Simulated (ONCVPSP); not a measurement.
# Cr: ONCV pseudisation with LDA (Perdew-Zunger), scalar-relativistic reference atom.

chromium, optimised norm-conserving Vanderbilt (ONCV), made with ONCVPSP 4.0.1 (LDA (Perdew-Zunger), scalar-relativistic). Core [Ne], reference 3s2 3p6 3d6. Waves: 3s: rc 1.00 bohr, ncon 4, nbas 7, qcut 8.3 1/bohr, 2 projectors, debl 3.5 Ha; 3p: rc 0.90 bohr, ncon 4, nbas 8, qcut 9.4 1/bohr, 2 projectors, debl 3.1 Ha; 3d: rc 1.45 bohr, ncon 4, nbas 9, qcut 12.9 1/bohr, 2 projectors, debl 2.2 Ha. Local part: polynomial inside 0.90 bohr (lpopt 5, dvloc0 -1 Ha). Core correction: Teter function, fcfact 2, rcfact 1.5.

All-electron outer shells of the reference configuration (LDA (Perdew-Zunger), scalar-relativistic, ld1.x):

```
shell  level (eV)  outermost node (bohr)  outermost maximum (bohr)
   3s      -71.30                   0.36                      0.78
   3p      -43.17                   0.33                      0.80
   3d       -1.51                      –                      0.85
```

Question: Does the generator finish with these settings?

Answer: No. ONCVPSP 4.0.1 stopped with "sratom123: lschfb convergence ERROR n,l,iter= 3 2 4": the all-electron bound-state solver failed for one shell.

Timing: the ONCVPSP run behind this lasted 0.02 s of wall time on one thread (processor not recorded).
